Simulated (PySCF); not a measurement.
Point-charge models of `C=NC1=COC=CC1` against its computed dipole.

Coordinates (GFN2-xTB, Å) and charges (e) from the PBE0/pcSseg-1 density (PySCF):

| atom | x | y | z | Mulliken | IAO | Hirshfeld | ESP-fitted |
| --- | --- | --- | --- | --- | --- | --- | --- |
| C1 | 2.644 | 0.451 | -0.771 | +0.0038 | -0.1280 | +0.0041 | +0.1874 |
| N2 | 1.595 | 0.929 | -0.266 | -0.4005 | -0.2323 | -0.1314 | -0.5931 |
| C3 | 0.443 | 0.207 | -0.052 | -0.1437 | +0.0439 | +0.0172 | +0.3430 |
| C4 | 0.440 | -1.039 | 0.437 | +0.2593 | +0.0015 | +0.0052 | -0.1210 |
| O5 | -0.670 | -1.726 | 0.831 | -0.4279 | -0.2881 | -0.0946 | -0.2132 |
| C6 | -1.848 | -1.043 | 0.766 | +0.2095 | +0.0329 | +0.0142 | +0.0020 |
| C7 | -1.989 | 0.188 | 0.299 | -0.2919 | -0.2217 | -0.0759 | -0.4055 |
| C8 | -0.842 | 0.972 | -0.267 | -0.0374 | -0.2655 | -0.0760 | +0.1257 |
| H9 | 3.510 | 1.093 | -0.841 | +0.1217 | +0.1566 | +0.0537 | +0.0847 |
| H10 | 2.741 | -0.567 | -1.156 | +0.0959 | +0.1121 | +0.0425 | +0.0101 |
| H11 | 1.344 | -1.592 | 0.646 | +0.1079 | +0.1629 | +0.0513 | +0.1756 |
| H12 | -2.657 | -1.634 | 1.166 | +0.1090 | +0.1662 | +0.0581 | +0.1576 |
| H13 | -2.957 | 0.661 | 0.318 | +0.1019 | +0.1608 | +0.0510 | +0.1758 |
| H14 | -0.993 | 1.149 | -1.340 | +0.1458 | +0.1443 | +0.0386 | +0.0329 |
| H15 | -0.765 | 1.957 | 0.207 | +0.1465 | +0.1544 | +0.0423 | +0.0379 |

Task: What dipole does each set of charges give (1 e·Å = 4.803 D), and what does the density give?

Result: The full density gives (0.24, -0.38, -0.70) D, 0.83 D in size; dipole vectors point from the negative to the positive end.

```json
{"scheme": "Mulliken", "μx": "-0.38", "μy": "0.04", "μz": "-0.95", "size (D)": "1.02", "share of the full size (%)": "123", "angle to the full dipole (°)": "49"}
{"scheme": "IAO", "μx": "0.02", "μy": "0.23", "μz": "-0.59", "size (D)": "0.64", "share of the full size (%)": "77", "angle to the full dipole (°)": "50"}
{"scheme": "Hirshfeld", "μx": "0.29", "μy": "-0.21", "μz": "-0.27", "size (D)": "0.45", "share of the full size (%)": "54", "angle to the full dipole (°)": "25"}
{"scheme": "ESP-fitted", "μx": "0.23", "μy": "-0.38", "μz": "-0.74", "size (D)": "0.87", "share of the full size (%)": "104", "angle to the full dipole (°)": "1"}
```

Task: Which set comes closest?

Result: Length of the difference vector: ESP-fitted 0.04 D, Hirshfeld 0.46 D, IAO 0.65 D, Mulliken 0.79 D. Closest: ESP-fitted. 

Task: What is left for the Hirshfeld atoms' own dipoles?

Result: The Hirshfeld atoms' densities add up to the full density, so μ = Σ q r + Σ (atomic dipoles). The atomic dipoles sum to (0.24, -0.38, -0.70) − (0.29, -0.21, -0.27) = (-0.05, -0.17, -0.43) D, 0.46 D in size.

Task: With the origin at the mean of the coordinates, (0.000, 0.001, -0.001) Å, which are the largest single terms, by size, of the ESP-fitted dipole along the direction of the full one?

Result: C7 +1.76, H13 -1.19, C1 +1.08, H12 -0.76, N2 -0.73 D; all 15 atoms together +0.87 D. The single terms depend on the origin, their sum doesn't.

Task: Give the size of the full dipole in other units.

Result: 0.83 D = 0.327 au = 0.173 e·Å = 2.77 × 10⁻³⁰ C·m.

The structure is a single GFN2-xTB conformer in the gas phase; no vibrational or solvent corrections.

These values come from a run that also computed NMR shieldings. Time: 27 s wall; peak memory 0.84 GiB. Hardware: one thread, Intel Xeon Platinum 8375C at 2.90 GHz (x86_64), shared host with 128 logical CPUs at a one-minute load of 46.

The values belong to the conformer `[CH2:1]=[N:2][C:3]1=[CH:4][O:5][CH:6]=[CH:7][CH2:8]1`: C1–N2–C3–C4 42°.
